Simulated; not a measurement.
Reactions of FH$_{4}$N$_{3}$W, SMILES `[NH]=[W](=[NH])([NH2])[F]`.

Gas-phase electronic energies from the program, PBE0-D4/def2-TZVP geometries. CCSD(T)/CBS adds triple-zeta CCSD(T) − MP2 to the extrapolated MP2 energy (def2 sets, frozen cores). This one scheme is used for every species. DFT in def2-TZVPP. def2 core potentials past Kr. For W outer-core shells are correlated without core-valence functions, which leaves a few kJ/mol of doubt a bond. Each species was taken in one conformer, which may not be the lowest.

```csv
reaction,CCSD(T)/CBS(def2) (kJ/mol)
`[NH]=[W](=[NH])([NH2])[F]` + HCl → `[NH]=[W](=[NH])([F])[Cl]` + NH₃,-53
`[NH]=[W](=[NH])([NH2])[F]` + `CBC(C)C` → `[CH3][W](=[NH])(=[NH])[F]` + `CBC(C)N`,?
`[NH]=[W](=[NH])([NH2])[F]` + H–F → `[NH]=[W](=[NH])([F])[F]` + NH₃,-37
`[NH]=[W](=[NH])([NH2])[F]` + CH₄ → `[CH3][W](=[NH])(=[NH])[F]` + NH₃,82
`[NH]=[W](=[NH])([NH2])[F]` + H₂O → `[NH]=[W](=[NH])([NH2])[OH]` + H–F,?
`[NH]=[W](=[NH])([NH2])[F]` + HCl → `[NH]=[W](=[NH])([NH2])[Cl]` + H–F,-17
`[NH]=[W](=[NH])([NH2])[F]` + `N[SiH2]O[SiH2][SiH3]` → `[NH]=[W](=[NH])([NH2])[NH2]` + `F[SiH2]O[SiH2][SiH3]`,?
`[NH]=[W](=[NH])([NH2])[F]` + NH₃ → `[NH]=[W](=[NH])([NH2])[NH2]` + H–F,58
`[NH]=[W](=[NH])([NH2])[F]` + H₂O → `[NH]=[W](=[NH])([OH])[F]` + NH₃,-15
```

(1) Fill in the missing values. (Best estimate.)

Largest T1 diagnostic: 0.020, for `[NH]=[W](=[NH])([OH])[F]`.

Answers

(1) The program gave: `[NH]=[W](=[NH])([NH2])[F]` + `CBC(C)C` → `[CH3][W](=[NH])(=[NH])[F]` + `CBC(C)N`: +106.1 kJ/mol; `[NH]=[W](=[NH])([NH2])[F]` + H₂O → `[NH]=[W](=[NH])([NH2])[OH]` + H–F: +32.6 kJ/mol; `[NH]=[W](=[NH])([NH2])[F]` + `N[SiH2]O[SiH2][SiH3]` → `[NH]=[W](=[NH])([NH2])[NH2]` + `F[SiH2]O[SiH2][SiH3]`: -25.2 kJ/mol.

Wall-clock times of runs on species here (2 to 16 atoms): PBE0-D4/def2-TZVPP single point (17 runs), 0.15 to 16 s each on 2 to 4 threads, plus one NVIDIA H100 GPU for one of the runs; CCSD(T)/def2-TZVPP single point (17 runs), 0.25 s to 15 min each on 2 to 4 threads, plus one NVIDIA H100 GPU for 2 of the runs. They ran on various AMD EPYC, Arm Neoverse and Intel Xeon processors (where recorded). Some hosts and some GPUs were shared, so the times are rough. The program was a development build.
